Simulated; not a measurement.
CuF, triplet, at the geometry of the source list (the multiplicity is a formal guess).

The input:
Input:
```yaml
crystal:
  periodic: [false, false, false]
  atoms:
    - {symbol: Cu, position_ang: [-0.45740000, -0.37720000, -0.61790000]}
    - {symbol: F, position_ang: [0.45740000, 0.37720000, 0.61790000]}
basis:
  gaussian:
    orbitals: def2-SVP
hamiltonian:
  xc: blyp
magnetization: {spin_polarized: true, initial_magnetization: 2}
```

Question: What does this run give for the total energy, <S^2>, number of basis functions?

Answer: 
The total energy is -47348.9325 eV and the <S^2> is 2.001. The number of basis functions comes out as 45.
